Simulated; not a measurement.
Results of a calculation; reference values are marked as such.
Pr II, 58 electrons, occupied as [Xe] 4f3.5 6p0.5 (fractional occupations, a model configuration). Code: a radial shooting solver on a logarithmic mesh with Libxc functionals. Model: scalar-relativistic Kohn-Sham, SCAN, spin-polarised, spherical densities, finite nucleus; open shells are filled with parallel spins first (spin-orbit coupling, left out, can overturn this in heavy ions); meta-GGA in the generalised Kohn-Sham scheme; Fermi nuclear charge, rms radius 4.8919 fm.

X-ray form factor f0, the Fourier transform of the density (f0(0) = 58):

sin(theta)/lambda (1/angstrom)  f0 (electrons)
0.05                                    56.929
0.1                                     54.400
0.15                                    51.213
0.2                                     47.754
0.25                                    44.357
0.3                                     41.241
0.4                                     36.028
0.5                                     31.862
0.6                                     28.356
0.8                                     22.855
1                                       19.162
1.25                                    16.218
1.5                                     14.007
2                                       10.132

Timing: the calculation behind this needed 0.37 s on one thread (processor not recorded).
